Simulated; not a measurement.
Reactions of C3H7NSe, SMILES `CC[Se]C=N`.

Program: an electronic-structure code. Geometries: PBE0-D4/def2-TZVP. ΔE: electronic, gas phase. CCSD(T)/CBS adds triple-zeta CCSD(T) − MP2 to the extrapolated MP2 energy (def2 sets, frozen cores). This one scheme is used for every species. Functionals use def2-TZVPP. For Se, Ti outer-core shells are correlated without core-valence functions, which leaves a few kJ/mol of doubt a bond. Scalar relativity is left out up to krypton. One conformer a species, not always the lowest.

| reaction | PBE-D4 (kJ/mol) | ωB97X-V (kJ/mol) | r2SCAN-D4 (kJ/mol) | HF/CBS(def2) (kJ/mol) |
| --- | --- | --- | --- | --- |
| `CC[Se]C=N` + `C=CCCC` → `C=CCCCC` + `C[Se]C=N` | 12 | 7 | 12 | 10 |
| `CC[Se]C=N` + `CCF` → `CCC(C)F` + `N=C[SeH]` | -3 | -13 | -8 | -16 |
| `CC[Se]C=N` + `[OH][Ti]([F])([F])[F]` → `CC[O][Ti]([F])([F])[F]` + `N=C[SeH]` | 32 | 26 | 31 | 13 |
| `CC[Se]C=N` + `OC[SeH]` → `N=COC[SeH]` + `CC[SeH]` | 10 | -7 | 5 | -17 |
| `CC[Se]C=N` + ethylene → `C=C[Se]CC` + `C=N` | 24 | 16 | 24 | 18 |
| `CC[Se]C=N` + `[SiH3][SeH]` → `CC[SeH]` + `N=C[SiH2][SeH]` | 7 | -5 | 7 | -15 |
| `CC[Se]C=N` + `C[SiH2]N` → `CC[Se]C` + `N=C[SiH2]N` | 52 | 38 | 54 | 26 |
| `CC[Se]C=N` + CH₄ → `C[Se]C=N` + ethane | 19 | 14 | 19 | 5 |
| `CC[Se]C=N` + `C=[CH][Al]([F])[SiH3]` → `C=C[Se]C=N` + `C[CH2][Al]([F])[SiH3]` | 17 | 23 | 20 | 31 |

Problem. Give the CCSD(T)/CBS values in the same order. (Estimate.)

Solution. The calculation gave: 10, -8, 32, 4, 16, -5, 39, 19, 26 kJ/mol.

Largest T1 diagnostic: 0.023, for `[OH][Ti]([F])([F])[F]`.

Wall times of runs on species here (5 to 18 atoms): PBE-D4/def2-TZVPP single point (25 runs), 0.3 to 17 s each on 2 to 4 threads, plus one NVIDIA H100 GPU for 3 of the runs; PBE0-D4/def2-TZVP vibrational analysis (16 runs), 1.7 s to 3.2 min each on 2 to 4 threads, plus one NVIDIA H100 GPU for one of the runs. They ran on various AMD EPYC, Arm Neoverse and Intel Xeon processors (where recorded). Some hosts and some GPUs were shared, and the program was a development build.
